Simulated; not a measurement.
Db+, 104 electrons, occupied as [Rn] 5f14 6d2 7s2. Method: scalar-relativistic Kohn-Sham, LDA (Slater exchange, Perdew-Wang correlation), spin-unpolarised, spherical densities, finite nucleus; Fermi nuclear charge, rms radius 5.96 fm (estimated from 0.836 A^(1/3) + 0.57 fm); computed with a radial shooting solver on a logarithmic mesh with Libxc functionals.

Local quantities along the radius. ELF = 1/(1 + alpha^2) is the electron localisation function; alpha = (tau - tau_W)/tau_unif compares the Pauli kinetic energy density with that of the uniform gas. tau is taken from the large components.

```
   r/bohr * ELF (the largest magnitude, 1, reaches the edge; | marks zero)
 0.001044 |                                                      *
 0.001427 |                                                      *
 0.001949 |                                                      *
 0.002663 |                                                      *
 0.003667 |                                                      *
  0.00501 |                                                     *
 0.006845 |                                                  *
 0.009351 |                                      *
  0.01277 |                     *
  0.01759 |                   *
  0.02403 |                                *
  0.03283 |                                        *
  0.04486 |                                *
  0.06128 |                  *
  0.08372 |                               *
   0.1153 |                                    *
   0.1575 |                  *
   0.2152 |                               *
    0.294 |                                    *
   0.4016 |               *
   0.5487 |                                *
   0.7556 |                              *
    1.032 |                         *
     1.41 |                          *
    1.927 |                *
    2.632 |                *
    3.596 |                       *
    4.952 |         *
    6.765 *
    9.242 *
```

On this mesh the ELF has minima near r = 0.015, 0.061, 0.16, 0.40, 2.3 bohr, which separate the shells, and maxima near 0.033 (0.75), 0.098 (0.69), 0.25 (0.70), 0.64 (0.64), 1.2 (0.49), 3.6 (0.43).

Self-consistent cycle (total energy in hartree, residual of the potential): 1: -39418.23281, 2e+01; 2: -39430.82982, 1e+01; 3: -39430.38058, 2e+00; 4: -39429.30792, 2e-01; 5: -39429.31933, 2e-01; 6: -39429.31676, 5e-03; 7: -39429.31799, 1e-03; 8: -39429.31798, 7e-04; 9: -39429.31800, 3e-04; 10: -39429.31800, 8e-05; 11: -39429.31800, 2e-05; 12: -39429.31800, 8e-07; 13: -39429.31800, 2e-08; 14: -39429.31800, 1e-08.

Run time: the calculation behind this took 0.25 s of wall time on one thread (processor not recorded).
